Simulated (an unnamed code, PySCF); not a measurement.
# One recipe, two programs

Each step was found twice, by two independent programs: unnamed code (Cholesky-factored integrals) and PySCF 2.14 (density fitting with its default auxiliary sets, JK sets also for MP2 and CCSD(T)), each with its own PBE0-D4/def2-TZVP structures. Gas-phase electronic energies, without zero-point energy, by CCSD(T) at an estimated basis limit (MP2 extrapolated from triple and quadruple zeta, plus CCSD(T) − MP2 in triple zeta); def2-TZVPP and QZVPP, frozen cores, on PBE0-D4/def2-TZVP structures. Extrapolation: Hartree–Fock as exp(−7.88 √X), correlation as X^−2.97. Barriers and step energies count from each program's own start structure, in eV.

| step | barrier, the unnamed code | barrier, PySCF | step energy, the unnamed code | step energy, PySCF |
| --- | --- | --- | --- | --- |
| CH₆ClNSi ([CH3][NH][SiH2][Cl]) → CH₅N ([CH3][NH2]) + SiHCl ([SiH][Cl]) (still joined by a long Si–N bond) | 3.126 | 3.107 | 1.365 | 1.347 |
| SiNH₅ ([NH2][SiH3]) → SiNH₃ ([NH][SiH2]) + H₂ | 3.631 | 3.623 | 2.431 | 2.434 |
| SiNH₅ ([NH2][SiH3]) + H₂O → SiH₄O ([OH][SiH3]) + NH₃ | 1.169 | 1.160 | -0.312 | -0.310 |
| BH₃O ([BH2][OH]) + H₂S → BH₃S ([BH2][SH]) + H₂O (still joined by a long B–O bond) | 0.989 | 0.974 | 0.266 | 0.249 |
| SiH₃OF ([OH][SiH2][F]) + NH₃ → SiNH₅O ([NH2][SiH2][OH]) + HF | 1.273 | 1.267 | 0.591 | 0.586 |

Task: Where do the two programs differ most in the barrier, and how do such differences compare with 1 kcal/mol (0.043 eV)?

Result: For CH₆ClNSi ([CH3][NH][SiH2][Cl]) → CH₅N ([CH3][NH2]) + SiHCl ([SiH][Cl]) (still joined by a long Si–N bond), by 0.019 eV. All differences lie under 1 kcal/mol.

No T1 diagnostic of these runs exceeds 0.018. The restricted Hartree–Fock reference is unstable towards an unrestricted one at one or more of these structures.

Labels in which every atom is bracketed show which atoms are joined, not bond orders.

Wall times with 7 to 10 atoms in the input, where recorded: CCSD(T)/def2-TZVPP in the unnamed code (15 runs), 10 to 68 s each on 2 to 4 threads. They ran on various AMD EPYC, Arm Neoverse and Intel Xeon processors (where recorded). Some hosts were shared, so the times are rough. The unnamed code was a development build.
